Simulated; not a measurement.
Nudged elastic band run: CH$_{7}$BFN

The input (input.yaml):

```yaml
crystal:
  periodic: [false, false, false]
  atoms:
    - { symbol: B, position_ang: [0.130217, -0.554838, 0.208109] }
    - { symbol: "N", position_ang: [0.020352, -0.239677, 1.577383] }
    - { symbol: H, position_ang: [-0.813896, -0.45309, 2.125117] }
    - { symbol: H, position_ang: [0.771167, 0.196359, 2.109209] }
    - { symbol: C, position_ang: [1.397139, -0.230528, -0.67206] }
    - { symbol: H, position_ang: [1.763959, -1.147553, -1.179482] }
    - { symbol: H, position_ang: [1.120485, 0.478748, -1.481562] }
    - { symbol: H, position_ang: [2.239661, 0.212984, -0.105687] }
    - { symbol: F, position_ang: [-0.941015, -1.155573, -0.372552] }
    - { symbol: H, position_ang: [-0.344969, 3.106326, 0.934731] }
    - { symbol: H, position_ang: [-0.3209, 2.342243, 1.031393] }
basis:
  gaussian: { orbitals: def2-SVP }
hamiltonian:
  xc: pbe
  dispersion: d4
neb:
  order_check: false
  images: 5
  f_tol: 0.05
  max_iterations: 60
  spring: 50.0
  final_atoms:
    - { symbol: B, position_ang: [0.01877704, 0.62384028, -0.01965916] }
    - { symbol: "N", position_ang: [-0.03654073, 0.28783471, 1.62766654] }
    - { symbol: H, position_ang: [-0.03834954, -0.73270418, 1.78343847] }
    - { symbol: H, position_ang: [0.76889562, 0.6892957, 2.12849491] }
    - { symbol: C, position_ang: [1.34272406, -0.09192776, -0.58844903] }
    - { symbol: H, position_ang: [1.33385487, -1.1973705, -0.44628307] }
    - { symbol: H, position_ang: [1.41855175, 0.0805373, -1.68280796] }
    - { symbol: H, position_ang: [2.28695208, 0.29836737, -0.14807611] }
    - { symbol: F, position_ang: [-1.19101358, 0.05931971, -0.47250493] }
    - { symbol: H, position_ang: [0.01795049, 1.86638908, -0.04666564] }
    - { symbol: H, position_ang: [-0.89960207, 0.67181928, 2.039445] }
  initial_path:
    images:
      - { positions_ang: [[0.130217, -0.554838, 0.208109], [0.020352, -0.239677, 1.577383], [-0.813896, -0.45309, 2.125117], [0.771167, 0.196359, 2.109209], [1.397139, -0.230528, -0.67206], [1.763959, -1.147553, -1.179482], [1.120485, 0.478748, -1.481562], [2.239661, 0.212984, -0.105687], [-0.941015, -1.155573, -0.372552], [-0.344969, 3.106326, 0.934731], [-0.3209, 2.342243, 1.031393]] }
      - { positions_ang: [[0.09068573, -0.38538445, 0.1447106], [0.01340387, -0.12558683, 1.68892803], [-0.83255296, -0.3553517, 2.23633261], [0.80148563, 0.28031531, 2.21346706], [1.39852195, -0.17230476, -0.70635636], [1.76651757, -1.1312715, -1.07339966], [1.16423813, 0.44191634, -1.58428353], [2.2084447, 0.32741124, -0.14536438], [-1.00281434, -0.8178161, -0.4629941], [-0.30701337, 2.53072923, 0.74828489], [-0.27871691, 1.96274422, 1.11527385]] }
      - { positions_ang: [[0.05115446, -0.21593089, 0.08131219], [0.00645574, -0.01149667, 1.80047306], [-0.85120993, -0.2576134, 2.34754821], [0.83180426, 0.36427163, 2.31772512], [1.39990489, -0.11408152, -0.74065272], [1.76907615, -1.11499, -0.96731732], [1.20799126, 0.40508467, -1.68700506], [2.17722839, 0.44183848, -0.18504175], [-1.06461367, -0.4800592, -0.55343621], [-0.26905774, 1.95513246, 0.56183878], [-0.23653382, 1.58324544, 1.1991547]] }
      - { positions_ang: [[0.0116232, -0.04647734, 0.01791379], [-0.00049239, 0.1025935, 1.91201809], [-0.86986689, -0.1598751, 2.45876382], [0.8621229, 0.44822794, 2.42198318], [1.40128784, -0.05585828, -0.77494908], [1.77163472, -1.0987085, -0.86123497], [1.25174439, 0.36825301, -1.78972659], [2.14601209, 0.55626572, -0.22471913], [-1.12641301, -0.1423023, -0.64387831], [-0.2311021, 1.37953569, 0.37539267], [-0.19435074, 1.20374665, 1.28303555]] }
      - { positions_ang: [[0.01400781, 0.17696187, 0.00538947], [-0.0125085, 0.16434057, 1.81723424], [-0.59269444, -0.35081813, 2.23365537], [0.83104714, 0.52858386, 2.32415376], [1.38176658, -0.06788144, -0.7127824], [1.6257081, -1.13159583, -0.72291767], [1.30734684, 0.27234777, -1.75408705], [2.19299209, 0.4702996, -0.19917146], [-1.14794653, -0.07509496, -0.58675385], [-0.14808457, 1.54182015, 0.23470656], [-0.42943451, 1.02643753, 1.53517203]] }
      - { positions_ang: [[0.01639243, 0.40040108, -0.00713484], [-0.02452461, 0.22608764, 1.72245039], [-0.31552199, -0.54176115, 2.00854692], [0.79997138, 0.60893978, 2.22632433], [1.36224532, -0.0799046, -0.65061572], [1.47978149, -1.16448317, -0.58460037], [1.3629493, 0.17644253, -1.71844751], [2.23997208, 0.38433349, -0.17362379], [-1.16948006, -0.00788762, -0.52962939], [-0.06506704, 1.70410461, 0.09402046], [-0.66451829, 0.84912841, 1.78730852]] }
      - { positions_ang: [[0.01877704, 0.62384028, -0.01965916], [-0.03654073, 0.28783471, 1.62766654], [-0.03834954, -0.73270418, 1.78343847], [0.76889562, 0.6892957, 2.12849491], [1.34272406, -0.09192776, -0.58844903], [1.33385487, -1.1973705, -0.44628307], [1.41855175, 0.0805373, -1.68280796], [2.28695208, 0.29836737, -0.14807611], [-1.19101358, 0.05931971, -0.47250493], [0.01795049, 1.86638908, -0.04666564], [-0.89960207, 0.67181928, 2.039445]] }
```

Run as:

```bash
$ dft run input.yaml --threads 2 --pin off --max-ram 3072MiB --backend cpu --events-out ev --progress --plain --runs-dir out
```

Output, in part (warnings, iteration lines, the closing report on the highest movable image, with atoms numbered from 0):

```
NEB end point (image 0): max|allowed force component| = 1.371e-2 eV/Å (the criterion of neb.relax_end_points is 1.000e-2)
NEB end point (image 6): max|allowed force component| = 2.049e-2 eV/Å (the criterion of neb.relax_end_points is 1.000e-2)
NEB iter   1: max|band force component| = 9.389e0 eV/Å  barrier→ = 3.4620 eV  barrier← = 3.1798 eV  Δτ_max = 0.2000 Å  (188 SCF iters)
NEB iter   2: max|band force component| = 3.093e0 eV/Å  barrier→ = 3.0547 eV  barrier← = 2.7725 eV  Δτ_max = 0.2000 Å  (164 SCF iters)
NEB iter   3: max|band force component| = 8.834e0 eV/Å  barrier→ = 1.9395 eV  barrier← = 1.6573 eV  Δτ_max = 0.1011 Å  (151 SCF iters)
NEB iter   4: max|band force component| = 9.039e-1 eV/Å  barrier→ = 1.6970 eV  barrier← = 1.4148 eV  Δτ_max = 0.2000 Å  (140 SCF iters)
NEB iter   5: max|band force component| = 6.175e-1 eV/Å  barrier→ = 1.6186 eV  barrier← = 1.3364 eV  Δτ_max = 0.1430 Å  (145 SCF iters)
NEB iter   6: max|band force component| = 9.174e-1 eV/Å  barrier→ = 1.5533 eV  barrier← = 1.2711 eV  CI = image 3  Δτ_max = 0.1900 Å  (140 SCF iters)
NEB iter   7: max|band force component| = 6.055e-1 eV/Å  barrier→ = 1.6666 eV  barrier← = 1.3844 eV  CI = image 3  Δτ_max = 0.1979 Å  (144 SCF iters)
NEB iter   8: max|band force component| = 6.122e-1 eV/Å  barrier→ = 1.6128 eV  barrier← = 1.3306 eV  CI = image 3  Δτ_max = 0.0410 Å  (141 SCF iters)
NEB iter   9: max|band force component| = 1.812e-1 eV/Å  barrier→ = 1.5911 eV  barrier← = 1.3089 eV  CI = image 3  Δτ_max = 0.0962 Å  (143 SCF iters)
NEB iter  10: max|band force component| = 1.665e-1 eV/Å  barrier→ = 1.5858 eV  barrier← = 1.3036 eV  CI = image 3  Δτ_max = 0.0425 Å  (142 SCF iters)
NEB iter  11: max|band force component| = 7.873e-2 eV/Å  barrier→ = 1.5844 eV  barrier← = 1.3022 eV  CI = image 3  Δτ_max = 0.0275 Å  (145 SCF iters)
NEB iter  12: max|band force component| = 3.773e-2 eV/Å  barrier→ = 1.5837 eV  barrier← = 1.3015 eV  CI = image 3  Δτ_max = 0.0000 Å  (283 SCF iters)
Total energy: -6023.51752894 eV, -221.3601863018 hartree
Atom 0 at    -0.022550     0.216509     0.163877 Å, force    -0.021313     0.018940     0.037914 eV/Å
Atom 1 at     0.061924     0.166905     1.741134 Å, force     0.038333    -0.018911    -0.033427 eV/Å
Atom 2 at    -0.777081    -0.192903     2.206342 Å, force    -0.001159     0.013428     0.003688 eV/Å
Atom 3 at     0.923992    -0.186018     2.166830 Å, force    -0.010763    -0.008636     0.019310 eV/Å
Atom 4 at     1.354328     0.035570    -0.604986 Å, force     0.013223    -0.005323     0.001898 eV/Å
Atom 5 at     1.681182    -1.025244    -0.526613 Å, force    -0.005332     0.002012     0.001898 eV/Å
Atom 6 at     1.249103     0.267097    -1.683716 Å, force     0.000125     0.006456    -0.009796 eV/Å
Atom 7 at     2.171766     0.668085    -0.202101 Å, force     0.000456     0.001944     0.004102 eV/Å
Atom 8 at    -1.155556    -0.390042    -0.325631 Å, force    -0.004217    -0.007509    -0.008095 eV/Å
Atom 9 at    -0.314872     1.646207     0.131217 Å, force    -0.003981    -0.003888    -0.001877 eV/Å
Atom 10 at    -0.150034     1.349235     1.108246 Å, force    -0.005373     0.001486    -0.015615 eV/Å
Dipole moment:     0.223096     0.003044     0.522337 e Å
```

It converged. Neighbouring images differ by up to 1.3 eV, so the band resolves the path poorly. Another band between the same ends (5 images) ends at a top of the same energy, where a vibrational analysis finds 1 clearly imaginary mode. The orbitals stay closed-shell, which can raise the energy where a bond breaks towards radicals; this wasn't checked here.

Final band (atoms are numbered from 1 in the order of the input):

```json
{"image": "0", "path coordinate (Å)": "0.00", "energy (eV)": "0.00", "H10–H11 (Å)": "0.77", "B1–H10 (Å)": "3.76", "N2–H11 (Å)": "2.66"}
{"image": "1", "path coordinate (Å)": "0.97", "energy (eV)": "0.03", "H10–H11 (Å)": "0.77", "B1–H10 (Å)": "3.18", "N2–H11 (Å)": "2.60"}
{"image": "2", "path coordinate (Å)": "1.93", "energy (eV)": "0.26", "H10–H11 (Å)": "0.77", "B1–H10 (Å)": "2.35", "N2–H11 (Å)": "2.23"}
{"image": "3", "path coordinate (Å)": "2.90", "energy (eV)": "1.58", "H10–H11 (Å)": "1.03", "B1–H10 (Å)": "1.46", "N2–H11 (Å)": "1.36"}
{"image": "4", "path coordinate (Å)": "3.97", "energy (eV)": "0.35", "H10–H11 (Å)": "2.24", "B1–H10 (Å)": "1.24", "N2–H11 (Å)": "1.03"}
{"image": "5", "path coordinate (Å)": "5.05", "energy (eV)": "0.33", "H10–H11 (Å)": "2.43", "B1–H10 (Å)": "1.24", "N2–H11 (Å)": "1.03"}
{"image": "6", "path coordinate (Å)": "6.12", "energy (eV)": "0.28", "H10–H11 (Å)": "2.57", "B1–H10 (Å)": "1.24", "N2–H11 (Å)": "1.03"}
```

Run time: 93 s on 2 threads of Arm Neoverse V1, with other jobs on the host, peak memory 0.12 GiB.
